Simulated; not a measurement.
Cost and result up the ladder for Cu(PH3)(SMe) (CH₆CuPS) (10 atoms). Total charge 0; singlet. Geometry: PBE0-D4/def2-SVP.

Cartesian coordinates in Å:
```
Cu -0.0396 -0.5860 0.5491
P -0.9648 0.3523 2.3013
H -0.3527 1.4780 2.9136
H -1.1490 -0.4256 3.4740
H -2.2803 0.8802 2.2146
S 0.8682 -1.5755 -1.1299
C 0.9570 -0.2341 -2.3686
H -0.0360 0.1580 -2.6358
H 1.4079 -0.6503 -3.2821
H 1.5893 0.6032 -2.0362
```

The program on 4 threads of Arm Neoverse V2 on a shared host. Times are rough, and most runs start from the orbitals of an earlier one. ωB97M-V/def2-TZVP serves as the yardstick here, not as an exact answer. Differences are given only for rows in sets of like size (and for xTB, whose basis is part of the method), since another set adds its own error. Binding counts from free atoms at the same level (Cu doublet, P quartet, H doublet, S triplet, C triplet; other spins of the atoms weren't run), without zero-point energy or a counterpoise term.

The 6-31G sets use Cartesian d functions. LC-ωPBE has ω = 0.4 bohr⁻¹. B3LYP takes the VWN-RPA correlation. Correlated methods freeze 20 core orbitals.

Correlated methods converge slowly with the basis.

```tsv
level	functions	wall time	binding energy per atom (eV)	difference from ωB97M-V/def2-TZVP (eV)
HF/6-31G	76	0.4 s	2.00	–
B3LYP-D4/6-31G	76	1 s	3.00	–
PBE0-D4/def2-SVP	111	1.3 s	3.11	–
revPBE-D4/def2-TZVP	186	1.7 s	3.09	-0.04
PBE-D4/def2-TZVP (with forces)	186	2 s	3.16	0.03
LC-ωPBE/def2-TZVP	186	2.1 s	3.08	-0.05
PBE-D4/def2-TZVPD	228	2.3 s	3.17	0.04
PBE0-D4/def2-TZVP	186	2.5 s	3.10	-0.03
PBE0-D4/def2-TZVPD	228	3.4 s	3.10	-0.03
r2SCAN-D4/def2-TZVP	186	3.5 s	3.14	0.01
r2SCANh-D4/def2-TZVP	186	4.3 s	3.11	-0.02
r2SCAN-D4/def2-TZVPD	228	4.9 s	3.15	0.02
ωB97M-V/def2-TZVP	186	8 s	3.13	0.00
CCSD(T)/def2-TZVP	186	38 s	2.97	-0.16
```
